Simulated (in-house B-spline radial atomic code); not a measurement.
Successive ionisation energies of einsteinium; each step leads to the configuration of the next row (after the last: [Kr] 4d1). NIST's values go from ground level to ground level; the uncertainty of those that are theory runs from under 0.1 % in few-electron ions to several per cent in heavy many-electron ones. Computed with a B-spline radial code for spherical atoms: non-relativistic Hartree-Fock, average of the configuration, point nuclei.

This level leaves out relativity, spin-orbit splitting included, which matters for heavy ions.

| ion | configuration | ionisation energy (eV) | tabulated value (eV) | tabulated kind | computed minus tabulated (eV) | highest orbital | largest mean radius (bohr) |
| --- | --- | --- | --- | --- | --- | --- | --- |
| Es46+ | [Kr] 4d10 4f7 | 2401.8 | 2300 | tabulated theory | 102 | 4f | 0.31643 |
| Es47+ | [Kr] 4d10 4f6 | 2483.0 | 2410 | tabulated theory | 73 | 4f | 0.31509 |
| Es48+ | [Kr] 4d10 4f5 | 2565.3 | 2490 | tabulated theory | 75 | 4f | 0.31375 |
| Es49+ | [Kr] 4d10 4f4 | 2648.5 | 2580 | tabulated theory | 68 | 4f | 0.31241 |
| Es50+ | [Kr] 4d10 4f3 | 2732.7 | 2680 | tabulated theory | 53 | 4f | 0.31108 |
| Es51+ | [Kr] 4d10 4f2 | 2817.8 | 2760 | tabulated theory | 58 | 4f | 0.30975 |
| Es52+ | [Kr] 4d10 4f1 | 2904.0 | 2850 | tabulated theory | 54 | 4f | 0.30842 |
| Es53+ | [Kr] 4d10 | 3307.9 | 3294 | tabulated theory | 14 | 4d | 0.3071 |
| Es54+ | [Kr] 4d9 | 3386.4 | 3370 | tabulated theory | 16 | 4d | 0.30601 |
| Es55+ | [Kr] 4d8 | 3465.6 | 3449 | tabulated theory | 17 | 4d | 0.30493 |
| Es56+ | [Kr] 4d7 | 3545.3 | 3535 | tabulated theory | 10 | 4d | 0.30385 |
| Es57+ | [Kr] 4d6 | 3625.6 | 3616 | tabulated theory | 10 | 4d | 0.30278 |
| Es58+ | [Kr] 4d5 | 3706.6 | 3694 | tabulated theory | 13 | 4d | 0.30172 |
| Es59+ | [Kr] 4d4 | 3788.1 | 3866 | tabulated theory | -78 | 4d | 0.30066 |
| Es60+ | [Kr] 4d3 | 3870.2 | 3947 | tabulated theory | -77 | 4d | 0.29961 |
| Es61+ | [Kr] 4d2 | 3952.9 | 4038 | tabulated theory | -85 | 4d | 0.29857 |

Time and hardware: 17 timed runs behind this took 0.04 to 0.09 s of wall time each (median 0.05 s), on one thread (processor not recorded).
